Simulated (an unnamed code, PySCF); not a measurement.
Pulling on the Ga1–H2 bond in BrGaH2 (SMILES [GaH2][Br]) (multiplicity 1 held, fragments rigid). Energies count from the point at 1.557 Å.
Geometry at that point (charge 0, multiplicity 1):
```xyz
4

Ga    -0.627    -0.976     0.156
H     -0.071    -1.959     1.229
H     -1.896    -1.102    -0.738
Br     0.612     0.952    -0.153
```

R- and RO- levels are restricted; in cc, def2 and unpolarised 6-31G sets they are followed outwards from rest. U- levels take the lowest unrestricted solution at each point, which mixes spins at long bonds. Active spaces are followed from a long bond inwards. Levels need not reach the same state.

Cores are frozen in the correlated methods. Filled d and f shells under p-block atoms count as core. Rows in LANL2DZ carry no dispersion term and start afresh at each structure. LANL2DZ brings its own core potentials from Na on.

Run with the unnamed code; PySCF for LANL2DZ rows.

```
level                              energy at R = 4.984 Å (kJ/mol)
---------------------------------  ------------------------------
U-HF/LANL2DZ                                                257.6
R-r2SCAN/cc-pVTZ                                            473.0
R-B3LYP/LANL2DZ                                        (withheld)
U-B3LYP/LANL2DZ                                             337.4
R-B3LYP/cc-pVTZ                                             476.5
R-CCSD(T)/cc-pVTZ                                           304.8
U-CCSD(T)/cc-pVTZ                                           339.5
CASSCF(2,2)/cc-pVTZ                                         306.5
FIC-MRCISD on CASSCF(2,2)/cc-pVTZ                           338.5
```

Restricted coupled cluster breaks down at so long a bond: the R-CCSD(T) value of 304.8 kJ/mol, well below U-CCSD(T) (339.5) and FIC-MRCISD (338.5), is a failure of the method and not the bond's true energy.

### Question
What belongs in the gaps?

### Answer

- R-B3LYP/LANL2DZ, energy at R = 4.984 Å (kJ/mol): 502.7

Doubts at one or more of the structures used: a spin-contaminated determinant (U-HF/LANL2DZ, U-B3LYP/LANL2DZ, U-CCSD(T)/cc-pVTZ); a restricted determinant that unrestricted orbitals would lower (R-r2SCAN/cc-pVTZ, R-B3LYP/LANL2DZ, R-B3LYP/cc-pVTZ, R-CCSD(T)/cc-pVTZ); other coupled-cluster roots lie near (R-CCSD(T)/cc-pVTZ); T1 above 0.05 (R-CCSD(T)/cc-pVTZ).
